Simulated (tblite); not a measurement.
Species: C₃H₁₁NPSi (doublet state).
Numbering: `[CH3:1][CH2:2][CH2:3][NH:4][SiH:5][PH2:6]` (hydrogens: H7, H8, H9 on C1; H10, H11 on C2; H12, H13 on C3; H14 on N4; H15 on Si5; H16, H17 on P6)

The geometry is computed with GFN2-xTB (gas phase). This method treats the open shell by occupation alone, without spin polarisation.

Give the optimised bond lengths and angles.

```
               bond  length (Å)
              C1–C2       1.522
              C2–C3       1.531
              C3–N4       1.438
             N4–Si5       1.725
             Si5–P6       2.236
C1–H7, C1–H8, C1–H9       1.087
     C2–H10, C2–H11       1.093
     C3–H12, C3–H13       1.094
             N4–H14       1.011
            Si5–H15       1.477
     P6–H16, P6–H17       1.382
```

Bonds in one row agree within 0.01 Å and their mean is given. A selection of angles:
```
     angle  degrees
  C2–C1–H7    110.5
  C2–C1–H9    110.5
  H7–C1–H8    108.4
  H7–C1–H9    108.5
  C1–C2–C3    112.0
 C1–C2–H10    109.7
 C3–C2–H10    109.0
 C3–C2–H11    108.2
H10–C2–H11    107.8
  C2–C3–N4    112.9
 C2–C3–H12    109.3
 N4–C3–H12    107.5
 N4–C3–H13    109.2
H12–C3–H13    108.2
 C3–N4–Si5    122.4
 C3–N4–H14    111.9
Si5–N4–H14    117.5
 N4–Si5–P6    105.2
N4–Si5–H15    103.3
P6–Si5–H15    112.0
Si5–P6–H16     96.2
Si5–P6–H17     92.9
H16–P6–H17     92.2
```

Dihedral angles: C1–C2–C3–N4 180° (antiperiplanar); C2–C3–N4–Si5 -81° (synclinal); C3–N4–Si5–P6 -179° (antiperiplanar). The mirror-image conformer, all signs reversed, is as good.

N4 (nitrogen bonded to C, Si and H) has angles 122.4°, 117.5° and 111.9°, sum 351.7°, 0.22 Å off the plane of its three neighbours. Of the pairs four or more bonds apart, Si5···H11 is among the closest relative to their van der Waals radii: 3.15 Å, 96 % of the sum of Bondi's values. Si5 (silicon bonded to N, P and H) is pyramidal (angles 112.0°, 105.2° and 103.3°, sum 320.5°, 0.66 Å off the plane of its three neighbours). P6 (phosphorus bonded to Si and 2 H) is pyramidal (angles 96.2°, 92.9° and 92.2°, sum 281.3°, 0.84 Å off the plane of its three neighbours).

Point group: C1 (no symmetry element, even within 0.4 Å). Its GFN2-xTB frequencies are all real (lowest 44 cm⁻¹). Torsions: C1–C2–C3–N4 180°, C2–C3–N4–Si5 -81°, C3–N4–Si5–P6 -179°, N4–Si5–P6–H -108° and 159°.

Wall-clock times with 17 atoms in the input: GFN2-xTB harmonic vibrations run, 0.5 s; GFN2-xTB geometry optimisation, 0.94 s. They ran on one thread of Arm Neoverse V2. Each time covers all that its run computed. The hosts were shared with other jobs, which can slow a run.
